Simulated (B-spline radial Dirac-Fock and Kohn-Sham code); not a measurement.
Auger parameter of astatine: the K level and its strongest K-LL line

These are calculated numbers from a radial finite-basis atomic code; the model is relaxed Dirac-Fock hole states (ΔSCF) with Breit and QED corrections and a finite nucleus. The modified Auger parameter α′ is the binding energy plus the kinetic energy of the Auger electron; it does not depend on the energy zero. For free ions it tends to fall with charge, since less charge screens the final holes.

| species | configuration | binding 1s (eV) | Auger line | kinetic (eV) | α′ (eV) |
| --- | --- | --- | --- | --- | --- |
| At⁻ | [Xe] 4f14 5d10 6s2 6p6 | 95717.9 | L2L3 J=2 | 64431.9 | 160149.8 |
| At | [Xe] 4f14 5d10 6s2 6p5 | 95726.6 | L2L3 J=2 | 64421.6 | 160148.2 |
| At⁺ | [Xe] 4f14 5d10 6s2 6p4 | 95736.5 | L2L3 J=2 | 64410.4 | 160146.9 |
| At²⁺ | [Xe] 4f14 5d10 6s2 6p3 | 95747.6 | L2L3 J=2 | 64398.4 | 160145.9 |
| At³⁺ | [Xe] 4f14 5d10 6s2 6p2 | 95759.5 | L2L3 J=2 | 64385.5 | 160145.0 |
| At⁴⁺ | [Xe] 4f14 5d10 6s2 6p1 | 95772.4 | L2L3 J=2 | 64371.9 | 160144.2 |
| At⁵⁺ | [Xe] 4f14 5d10 6s2 | 95786.0 | L2L3 J=2 | 64357.6 | 160143.6 |
| At⁵⁺ (Watson 3 Å) | [Xe] 4f14 5d10 6s2 | 95762.0 | L2L3 J=2 | 64381.6 | 160143.6 |
| At⁶⁺ | [Xe] 4f14 5d10 6s1 | 95801.8 | L2L3 J=2 | 64341.1 | 160143.0 |
| At⁷⁺ | [Xe] 4f14 5d10 | 95818.5 | L2L3 J=2 | 64324.1 | 160142.7 |
| At⁷⁺ (Watson 3 Å) | [Xe] 4f14 5d10 | 95784.9 | L2L3 J=2 | 64357.7 | 160142.7 |

Run times: 3 of the runs behind this needed 58 to 90 s of wall time each, on one thread of Arm Neoverse V1 or Intel Xeon Platinum 8259CL (Skylake/Cascade Lake). The hosts were shared, so the times are rough.
